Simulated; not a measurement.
The bohrium ion Bh7+, 100 electrons, occupied as [Rn] 5f14.

All-electron calculation, scalar-relativistic Kohn-Sham, PBE, spin-polarised, spherical densities, finite nucleus; Fermi nuclear charge, rms radius 5.97 fm (estimated from 0.836 A^(1/3) + 0.57 fm). Program: a radial shooting solver on a logarithmic mesh with Libxc functionals.

Energy parts (eV):
| part | energy |
|---|---|
| total | -1128449.67 |
| kinetic | 1439280.39 |
| electron-nucleus | -2950073.19 |
| Hartree | 399277.70 |
| exchange-correlation | -16934.57 |

Orbitals (lengths in bohr, moments of r in powers of bohr):
orbital  occ.  eigenvalue (eV)      <r^2>
1s          2        -169952.3  0.0001649
2s          2        -33905.01   0.002412
2p          6        -26299.00   0.002397
3s          2        -9027.650    0.01559
3p          6        -6982.918    0.01808
3d         10        -5616.138    0.01533
4s          2        -2567.968    0.06995
4p          6        -1904.801    0.08628
4d         10        -1383.975    0.09304
4f         14        -881.9232    0.08544
5s          2        -695.0340     0.2756
5p          6        -477.6716     0.3639
5d         10        -292.7035     0.4766
6s          2        -183.4379      1.201
6p          6        -127.3055      1.794
5f         14        -122.7846     0.7796
6d          0         -80.4642      3.005
7s          0         -73.8957      4.949

The highest occupied level is 5f at -122.78 eV. The density falls to 0.001 e/bohr^3 at r = 2.68 bohr. The electron density at the nucleus is 2.567e+07 e/bohr^3 (large components only).

Time and hardware: the run behind this took 0.34 s of wall time on one thread (processor not recorded).
